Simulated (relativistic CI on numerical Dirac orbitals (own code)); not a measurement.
Line list: Electric-dipole lines, Sg²³⁺

Method of calculation: Dirac-Coulomb-Breit CI, orbitals from a KLI potential per configuration, model QED (radiative potential, 1s self-energy scaled to tabulated hydrogen-like ionisation energies), unscaled Slater integrals (own radial code, finite nucleus).

CI space (outside the closed core [Xe] 4f14 5d10): 5f³6s², 5f⁵, 5f⁴6s, 5f³6s6p, 5f²6s²6p, 5f²6s6p², 5f²6s²5g, 5f²6s²6d, 5f6s²6p6d, 5f²6s²7s, 5f6s²6p², 5f6s6p³, 6s²6p³, 6s²5g6p², 6s²6p²6d, 6s²6p²7s. Double excitations out of closed p, d and f shells are left out; levels of such configurations are missing from the list, as are those of other unlisted configurations, and high levels can miss mixing partners.

| λ vac (Å) | Lower | Upper | A (s⁻¹) | log gf | S velocity/length |
| --- | --- | --- | --- | --- | --- |
| 412.90 | 5f³6s² ⁴I°9/2 [1] | 5f⁴6s ²G9/2 [197] | 1.19e+06 | -3.52 | 0.66 |
| 413.44 | 5f³6s² ⁴I°9/2 [1] | 5f⁴6s ²G7/2 [195] | 6.47e+06 | -2.88 | 1.34 |
| 414.11 | 5f³6s² ⁴I°9/2 [1] | 5f⁴6s ⁴G11/2 [193] | 2.97e+06 | -3.04 | 0.52 |
| 436.04 | 5f³6s² ⁴I°9/2 [1] | 5f⁴6s ²F7/2 [177] | 4.66e+06 | -2.97 | 1.62 |
| 440.04 | 5f³6s² ⁴I°9/2 [1] | 5f⁴6s ⁴F9/2 [171] | 2.34e+06 | -3.17 | 0.87 |
| 453.19 | 5f³6s² ⁴I°9/2 [1] | 5f⁴6s ²G9/2 [159] | 9.45e+05 | -3.54 | 1.99 |
| 457.79 | 5f³6s² ⁴I°9/2 [1] | 5f⁴6s ⁴G11/2 [155] | 7.65e+05 | -3.54 | 1.25 |
| 466.11 | 5f³6s² ⁴F°3/2 [2] | 5f⁴6s ⁴D1/2 [190] | 9.34e+06 | -3.22 | 1.21 |
| 471.42 | 5f³6s² ⁴I°9/2 [1] | 5f⁴6s ²G7/2 [143] | 2.24e+06 | -3.22 | 2.29 |
| 478.31 | 5f³6s² ⁴I°9/2 [1] | 5f⁴6s ⁴I9/2 [138] | 2.50e+06 | -3.07 | 2.42 |
| 495.65 | 5f³6s² ⁴I°11/2 [3] | 5f⁴6s ⁴H13/2 [187] | 6.25e+05 | -3.49 | 2.51 |
| 505.16 | 5f³6s² ⁴I°9/2 [1] | 5f⁴6s ⁴H7/2 [123] | 1.15e+06 | -3.45 | 2.84 |
| 510.38 | 5f³6s² ⁴I°11/2 [3] | 5f⁴6s ⁴H11/2 [180] | 1.39e+06 | -3.19 | 3.27 |
| 521.58 | 5f³6s² ²G°9/2 [5] | 5f⁴6s ²G7/2 [195] | 1.23e+06 | -3.40 | 2.33 |
| 599.37 | 5f³6s² ⁴I°13/2 [6] | 5f⁴6s ²I13/2 [162] | 6.72e+05 | -3.30 | 2.42 |
| 609.90 | 5f³6s² ⁴I°11/2 [3] | 5f⁴6s ²K13/2 [124] | 9.78e+05 | -3.12 | 1.63 |
| 620.81 | 5f³6s² ⁴G°5/2 [4] | 5f⁴6s ⁴G7/2 [128] | 1.22e+06 | -3.25 | 1.79 |
| 684.36 | 5f³6s² ⁴I°11/2 [3] | 5f⁴6s ⁴K11/2 [99] | 7.28e+05 | -3.21 | 3.43 |
| 839.86 | 5f³6s² ⁴F°3/2 [2] | 5f⁴6s ²F5/2 [58] | 7.57e+05 | -3.32 | 4.20 |
| 896.29 | 5f³6s² ²L°15/2 [23] | 5f⁴6s ⁴K17/2 [141] | 7.94e+05 | -2.76 | 4.39 |

Terms are leading LS components. Brackets give the number of a level in order of energy, since labels repeat. The list gives strong lines, with weight on those to low levels, among the lowest 200 of 1906 levels, so that lines to higher ones, which can be the strongest, are missing. Levels whose partners in the same complex of configurations lie outside the list can be far off, and so can their lines. Rates are taken at the computed energies, electric ones in the length gauge. A velocity-to-length ratio far from 1 marks an uncertain rate.

At this charge transitions that keep the count of f electrons are usually good to a few per cent. Terms inside the open d or f shell come out 10 to 20 % too wide with unscaled integrals. Levels that differ in their count of f electrons can be misplaced by several ten thousand cm⁻¹, since the correlation energy of f electrons is missing or only estimated; rates across such gaps can be off by orders of magnitude.

LS names give the leading component of a level, which can be under half, so a name can repeat, a term be missing and a line seem to break the LS rules.

Run time: the run behind this took 1.7 s of wall time on one thread of Intel Xeon 6975P-C (Granite Rapids). The host was shared with other jobs.
